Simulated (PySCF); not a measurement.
## ThO2(CO)4: from a saddle point downhill

PySCF 2.14.0, RKS PBE0, Th Stuttgart RSC 1997 with ECP60, O def2-SVP, C def2-SVP; non-relativistic Hamiltonian with scalar-relativistic core potentials where named; density fitting; no spin-orbit coupling. Relaxed within the symmetry of its start, the geometry (D4h) is

```xyz
11

Th    0.0000    0.0000    0.0000
O     0.0000    0.0000    1.9166
O     0.0000    0.0000   -1.9166
C     2.9192    0.0000    0.0000
O     4.0442    0.0000    0.0000
C     0.0000    2.9192    0.0000
O     0.0000    4.0442    0.0000
C    -2.9192    0.0000    0.0000
O    -4.0442    0.0000    0.0000
C     0.0000   -2.9192    0.0000
O     0.0000   -4.0442    0.0000
```

and its lowest harmonic modes are -112, -112, -35, -35, -12, -12 cm⁻¹ (negative: unstable). It was moved along the lowest mode and relaxed again, within the group Cs that the move left.

Question: Where does it end, and how much lower?

Answer: In Cs, nearly C2v, 0.250 eV lower, after 42 steps:
```xyz
11

Th    0.1254   -0.0998    0.0000
O    -0.5439    0.5648    1.6797
O    -0.5439    0.5648   -1.6797
C     3.0975    0.3795    0.0000
O     4.1842    0.6687    0.0000
C     0.6362    2.6979    0.0000
O     0.4113    3.8015    0.0000
C    -2.6696   -0.6315    0.0000
O    -3.7767   -0.4242    0.0000
C    -0.3819   -3.0620    0.0000
O    -0.7049   -4.1391    0.0000
```

Question: How do the contacts change?

Answer: 
| contact | saddle (Å) | end (Å) |
| --- | --- | --- |
| Th1–O2 (O) | 1.917 | 1.926 |
| Th1–O3 (O) | 1.917 | 1.926 |
| Th1–C4 (CO) | 2.919 | 3.010 |
| Th1–C6 (CO) | 2.919 | 2.844 |
| Th1–C8 (CO) | 2.919 | 2.845 |
| Th1–C10 (CO) | 2.919 | 3.005 |


No frequency check is given for the end, and other unstable modes may remain.

State: singlet.

Timing: 3 timed runs behind this (inputs of 11 atoms) took 3.9 to 21 min of wall time each, on 4 threads of Arm Neoverse N1. The hosts were shared with other jobs, which can slow a run.
